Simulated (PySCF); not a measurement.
Screening by computed properties: pick the candidate that meets the target.

All species are isolated and taken at one optimised geometry, non-relativistic unless stated. Electronic properties by PySCF.

Dipoles, sizes and rotational constants follow the conformer. The torsions of the flexible species, by atom-mapped SMILES:
- `[CH3:1][C:2](=[O:3])[C:4](=[O:5])[CH2:6][O:7][SiH3:8]`: C1–C2–C4–O5 0°, C2–C4–C6–O7 180°, C4–C6–O7–Si8 180°
- `[CH2:1]=[CH:2][CH2:3]/[CH:4]=[CH:5]\[C:6]([F:7])=[CH:8]\[F:9]`: C1–C2–C3–C4 116°, C2–C3–C4–C5 -115°, C4–C5–C6–F7 0°
- `[CH:1]#[C:2][CH2:3][C@@H:4]([CH3:5])[CH:6]=[C:7]([F:8])[F:9]`: C2–C3–C4–C5 -60°, C3–C4–C6–C7 116°

(1) Wanted: lowest triplet excitation (Tamm–Dancoff) between 2.7 eV and 8 eV (TDA CAM-B3LYP/def2-SVPD) and HOMO–LUMO gap above 9 eV (CAM-B3LYP/def2-SVPD), at GFN2-xTB geometries. Which candidate meets both?
A. `FC(F)F`
B. `CC(=O)C(=O)CO[SiH3]`
C. `C=CC/C=C\C(F)=C\F`
D. `C(F)(F)=C[C@H](C)CC#C`

(2) Wanted: lowest singlet excitation below 4 eV (TDDFT CAM-B3LYP/def2-SVPD) and electronic spatial extent ⟨r²⟩ about the centre of nuclear charge above 1000 bohr² (CAM-B3LYP/def2-SVPD), at GFN2-xTB geometries. Which candidate meets both?
A. `FC(F)F`
B. `C(F)(F)=C[C@H](C)CC#C`
C. `C=CC/C=C\C(F)=C\F`
D. `CC(=O)C(=O)CO[SiH3]`

Answers

(1) D. Computed values:
```
              species  lowest triplet excitation (Tamm–Dancoff)  HOMO–LUMO gap
  CC(=O)C(=O)CO[SiH3]                                   2.33 eV        7.36 eV
    C=CC/C=C\C(F)=C\F                                   3.16 eV        8.06 eV
C(F)(F)=C[C@H](C)CC#C                                   4.68 eV        9.91 eV
               FC(F)F                                  10.39 eV       14.39 eV
```

(2) D. Computed values:
```csv
species,lowest singlet excitation,electronic spatial extent ⟨r²⟩ about the centre of nuclear charge
CC(=O)C(=O)CO[SiH3],2.87 eV,1686 bohr²
C=CC/C=C\C(F)=C\F,5.70 eV,1637 bohr²
C(F)(F)=C[C@H](C)CC#C,6.64 eV,1467 bohr²
FC(F)F,10.99 eV,208 bohr²
```

Time and hardware: 4 timed runs behind this (TDDFT CAM-B3LYP/def2-SVPD; inputs of 5 to 17 atoms) took 4.8 s to 2.5 min of wall time each, on one thread of Arm Neoverse N1 (where recorded). Some hosts were shared with other jobs.
